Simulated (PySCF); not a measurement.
Work out the structure from these simulated measurements.

Formula: C2H7ClSi.

* 1H NMR: chemical shifts (computed TMS as zero) by class: 5.03 (2 H), 1.05 (3 H), 1.02 (2 H) ppm [GIAO B97-2/pcSseg-2]
* Dipole: 2.13 D [B97-2/pcSseg-2]
* NMR, other nuclei: isotropic shieldings of nuclei other than C and H, by class: 355 (1 Si), 986 (1 Cl) ppm [GIAO B97-2/pcSseg-2]
* Rotational structure: rotational constants A, B, C: 14.804, 1.870, 1.729 GHz [PBE0-D3(BJ)/def2-TZVP]
* 13C NMR: chemical shifts (computed TMS as zero) by class: 11.6 (1 C), 8.3 (1 C) ppm [GIAO B97-2/pcSseg-2]

Electronic properties: PySCF, gas phase, density fitting. Levels stand in brackets. The structure is a single PBE0-D3(BJ)/def2-TZVP conformer in the gas phase; no vibrational or solvent corrections. NMR values are class means; diastereotopic atoms form classes of their own.

Q: Propose a structure and show how it fits.

A: Numbering: `[CH3:1][CH2:2][SiH2:3][Cl:4]`. Its formula, C2H7ClSi, gives 0 degrees of unsaturation, so no ring and no π bond. 2 carbons fall into 2 classes; from least to most shielded: sp3 carbon bound to silicon [C2] (11.6 ppm), methyl carbon [C1] (8.3 ppm). Hydrogen classes from least to most shielded: 2 H on a chlorine-bound silicon, Si3 (5.03 ppm), 3 H on a methyl carbon, C1 (1.05 ppm), 2 H on an sp3 carbon bound to silicon, C2 (1.02 ppm). The other shieldings belong to: 355 ppm, chlorine-bound silicon [Si3]; 986 ppm, silicon-bound chlorine [Cl4]. The optimised geometry has point group Cs and is an asymmetric top. Structure: ethylchlorosilane (`CC[SiH2]Cl`). Computed isomers that give other values at the same levels: `C[SiH](C)Cl` (13C chemical shifts (computed TMS as zero) by class: 2.5 (2 C) ppm). The assignments are read from this structure; whether some other isomer fits the data as well wasn't checked.

The values belong to the conformer `[CH3:1][CH2:2][SiH2:3][Cl:4]`: C1–C2–Si3–Cl4 179°.

Wall-clock times with 11 atoms in the input: B97-2/pcSseg-2 NMR shielding (2 runs), 18 s each; PBE0-D3(BJ)/def2-TZVP geometry optimisation, 30 s. They ran on one thread of Arm Neoverse V2 or Intel Xeon 6975P-C. This isn't a like-for-like benchmark. The hosts were shared with other jobs, which can slow a run.
